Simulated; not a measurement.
Reactions of C2H9AlSn, SMILES `[CH3][SnH]([CH3])[AlH2]`.

Computed with an electronic-structure code on PBE0-D4/def2-TZVP structures; ΔE is electronic, products minus reactants. CCSD(T)/CBS adds triple-zeta CCSD(T) − MP2 to the extrapolated MP2 energy (def2 sets, frozen cores). This one scheme is used for every species. def2 core potentials past Kr. For Ge, Sn outer-core shells are correlated without core-valence functions, which leaves a few kJ/mol of doubt a bond. Scalar relativity is left out up to krypton. Each species was taken in one conformer, which may not be the lowest.

Order these by ΔE at CCSD(T)/CBS, lowest first. (Estimate.)
A. `[CH3][SnH]([CH3])[AlH2]` → `[AlH3]` + `[CH3][Sn][CH3]`
B. `[CH3][SnH]([CH3])[AlH2]` + H₂O → `[CH3][SnH]([OH])[AlH2]` + CH₄
C. `[CH3][SnH]([CH3])[AlH2]` + `[SiH3]S` → `[AlH2][S][SiH3]` + `[CH3][SnH2][CH3]`
D. `[CH3][SnH]([CH3])[AlH2]` + `[NH2][GeH2][F]` → `C[NH][GeH2][F]` + `[CH3][SnH2][AlH2]`
E. `[CH3][SnH]([CH3])[AlH2]` + tert-butanol → `CC(C)(C)[O][AlH2]` + `[CH3][SnH2][CH3]`
F. `[CH3][SnH]([CH3])[AlH2]` + SiH₄ → `[CH3][SnH]([CH3])[SiH3]` + `[AlH3]`
G. `[CH3][SnH]([CH3])[AlH2]` + SiH₄ → `[CH3][SnH]([AlH2])[SiH3]` + CH₄
H. `[CH3][SnH]([CH3])[AlH2]` + H₂ → `[CH3][SnH2][CH3]` + `[AlH3]`

E (-1.03 eV), C (-0.93 eV), G (-0.58 eV), B (-0.43 eV), F (+0.14 eV), H (+0.25 eV), D (+0.70 eV), A (+1.19 eV).

Largest T1 diagnostic: 0.013, for `[CH3][SnH]([OH])[AlH2]`.

Wall times of runs on species here (2 to 17 atoms): PBE0-D4/def2-TZVP relaxation (18 runs), 0.15 s to 3.6 min each on 2 to 4 threads, plus one NVIDIA H100 GPU for 2 of the runs; PBE0-D4/def2-TZVP vibrational analysis (13 runs), 0.15 s to 3.9 min each on 2 to 4 threads. They ran on various AMD EPYC, Arm Neoverse and Intel Xeon processors (where recorded). Some hosts and some GPUs were shared with other jobs. The program was a development build.
